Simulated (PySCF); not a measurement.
# Po: excitation energy

Po [Xe] 4f14 5d10 6s2 6p4 (3P) → Po [Xe] 4f14 5d10 6s1 6p5 (3P), as a difference of total energies. Calculation: PySCF 2.14, in aug-cc-pwCVTZ-PP with ECP60MDF (8s7p6d4f1g, 96 functions); scalar relativity through the core potential. Correlated levels: valence: 5s2 5p6 5d10 frozen; valence and next inner shell: nothing frozen outside the core potential. The calculations carry no spin-orbit coupling.

```
                                method  excitation energy (eV)
                                   UHF                  11.922
                                   LDA                  11.431
                                   PBE                  11.308
                                  PBE0                  11.514
                                r2SCAN                  11.440
                                  TPSS                  11.302
                                  PW91                  11.326
                             BHandHLYP                  11.671
                                 M06-L                  11.301
                         MP2 (valence)                  11.183
                     SCS-MP2 (valence)                  11.074
    MP2 (valence and next inner shell)                  11.330
SCS-MP2 (valence and next inner shell)                  11.178
```

Question: How much does correlation contribute at MP2 (valence and next inner shell)?

Answer: 11.330 − (11.922) = -0.592 eV, measured against UHF.

Spin-orbit coupling is strong in these open shells (close to jj coupling). The scalar numbers leave it out and a first-order estimate fails, so it can dominate the gap to the real levels.

The upper state lies above the first ionisation limit, where it may autoionise and the basis confines it.
